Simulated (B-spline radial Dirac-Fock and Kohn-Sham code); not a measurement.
# Magnetic form factor of the 5f shell of Md

System: neutral mendelevium, [Rn] 5f13 6d1 7s1 (an excited configuration).

Input of the calculation (task.json; shells as n, l, electrons):

```json
{"items": [{
  "Z": 101,
  "q": 0,
  "cfg": [[1, 0, 2], [2, 0, 2], [2, 1, 6], [3, 0, 2], [3, 1, 6], [3, 2, 10], [4, 0, 2], [4, 1, 6], [4, 2, 10], [4, 3, 14], [5, 0, 2], [5, 1, 6], [5, 2, 10], [5, 3, 13], [6, 0, 2], [6, 1, 6], [6, 2, 1], [7, 0, 1]],
  "A": 258,
  "rrms": 5.8921,
  "do": ["scatter"],
  "s": [0.0, 0.07, 0.09, 0.1, 0.13, 0.16, 0.2, 0.24, 0.3, 0.36, 0.45, 0.55, 0.68, 0.83, 1.03, 1.26, 1.55, 1.91, 2.35, 2.9, 3.56, 4.38, 5.4],
  "pz": [0, 0.1, 0.2, 0.3, 0.4, 0.5, 0.6, 0.8, 1.0, 1.2, 1.4, 1.6, 1.8, 2.0, 2.5, 3.0, 4.0, 5.0, 7.0, 10.0, 15.0, 20.0, 30.0, 40.0, 60.0, 100.0],
  "hv_scatter": [1000, 2000, 5000, 10000, 17479.3, 20000, 200000, 500000]
}]}
```

Launch: `python xray_run.py task.json out`

Method: Dirac-Fock orbitals of the configuration average with a finite nucleus. Computed with a radial atomic solver. ⟨j_K⟩ is the integral of the 5f radial density with the spherical Bessel function j_K(4πsr), s = sin θ/λ.

| s (Å⁻¹) | ⟨j0⟩ | ⟨j2⟩ | ⟨j4⟩ | ⟨j6⟩ |
| --- | --- | --- | --- | --- |
| 0 | 1.0000 | 0.0000 | 0.0000 | 0.0000 |
| 0.07 | 0.9507 | 0.0194 | 0.0002 | 0.0000 |
| 0.09 | 0.9203 | 0.0311 | 0.0006 | 0.0000 |
| 0.1 | 0.9028 | 0.0377 | 0.0008 | 0.0000 |
| 0.13 | 0.8429 | 0.0598 | 0.0022 | 0.0001 |
| 0.16 | 0.7745 | 0.0838 | 0.0044 | 0.0002 |
| 0.2 | 0.6756 | 0.1161 | 0.0092 | 0.0007 |
| 0.24 | 0.5744 | 0.1458 | 0.0160 | 0.0016 |
| 0.3 | 0.4294 | 0.1811 | 0.0292 | 0.0040 |
| 0.36 | 0.3025 | 0.2026 | 0.0446 | 0.0079 |
| 0.45 | 0.1558 | 0.2098 | 0.0679 | 0.0163 |
| 0.55 | 0.0528 | 0.1909 | 0.0891 | 0.0278 |
| 0.68 | -0.0088 | 0.1445 | 0.1039 | 0.0432 |
| 0.83 | -0.0207 | 0.0870 | 0.1032 | 0.0573 |
| 1.03 | -0.0013 | 0.0305 | 0.0824 | 0.0655 |
| 1.26 | 0.0202 | 0.0008 | 0.0502 | 0.0609 |
| 1.55 | 0.0262 | -0.0032 | 0.0183 | 0.0435 |

Radial moments of the shell: ⟨r²⟩ = 1.413, ⟨r⁴⟩ = 4.600, ⟨r⁶⟩ = 34.30 in powers of bohr.
